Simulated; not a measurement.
Cartesian coordinates (Å):
SMILES: [C@H]1(C[SiH2]1)C
```xyz
12

C      1.3516    -0.7187    -0.0512
C      0.1313    -0.2556    -0.8053
C     -0.3292     1.2017    -0.5996
Si    -1.5313    -0.0724    -0.0058
H      2.2645    -0.2807    -0.4696
H      1.4524    -1.8058    -0.0832
H      1.3033    -0.4255     1.0013
H      0.1149    -0.5670    -1.8477
H     -0.5496     1.7791    -1.4915
H      0.2292     1.7680     0.1406
H     -1.6495    -0.3092     1.4493
H     -2.7656    -0.3301    -0.7782
```
Charge 0, multiplicity 1.

The numbers are results of frozen-core CCSD(T)/cc-pVTZ // PBE0-D3(BJ)/def2-TZVP run with an electronic-structure code, not measurements.

```
Property                       Result
----------------------  -------------
HF energy               -407.19669 Ha
MP2 correlation energy    -0.64780 Ha
```

### Question
Estimate the CCSD correlation energy, the (T) correction, the total energy and the T1 diagnostic.

### Answer

* **CCSD correlation energy**: -0.69468 Ha
* **(T) correction**: -0.02888 Ha
* **CCSD(T) total energy**: -407.92025 Ha
* **T1 diagnostic**: 0.010
